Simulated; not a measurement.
Reactions of C₂H₆O₄Si, SMILES `C=CO[Si](O)(O)O`.

Program: an electronic-structure code. Geometries: PBE0-D4/def2-TZVP. ΔE: electronic, gas phase. CCSD(T)/CBS is the MP2 limit (def2-TZVPP, def2-QZVPP) plus CCSD(T) − MP2 in def2-TZVPP, frozen cores. This one scheme is used for every species, atoms too. DFT in def2-TZVPP. No spin–orbit coupling; open shells (•) take unrestricted orbitals. Spin–orbit coupling would lower the free atoms: a little for C, O, Si. One conformer a species, not always the lowest.

```tsv
reaction	r2SCAN-D4 (eV)	PBE0-D4 (eV)	PBE-D4 (eV)	CCSD(T)/CBS(def2) (eV)
`C=CO[Si](O)(O)O` + `OCO[SiH2]O` → `O[SiH2]O[Si](O)(O)O` + `C=COCO`	-0.36	-0.35	-0.33	-0.35
`C=CO[Si](O)(O)O` + `BN[SiH3]` → `BN([SiH3])C=C` + orthosilicic acid	-0.23	-0.26	-0.25	-0.29
`C=CO[Si](O)(O)O` + `S[Si](Cl)(Cl)Cl` → `C=CS[Si](Cl)(Cl)Cl` + orthosilicic acid	-0.24	-0.25	-0.27	-0.29
`C=CO[Si](O)(O)O` → 2 C• + 6 H• + 4 O• + Si•	57.90	57.42	58.89	58.00
```

Largest T1 diagnostic: 0.013, for `BN([SiH3])C=C`.

Wall times of runs on species here: PBE0-D4/def2-TZVP vibrational analysis (4 runs), 32 s to 4.1 min each. They ran on 2 to 4 threads of various AMD EPYC and Arm Neoverse processors (where recorded), plus one NVIDIA H100 GPU for one of the runs. Some shared hosts and GPUs; development build.
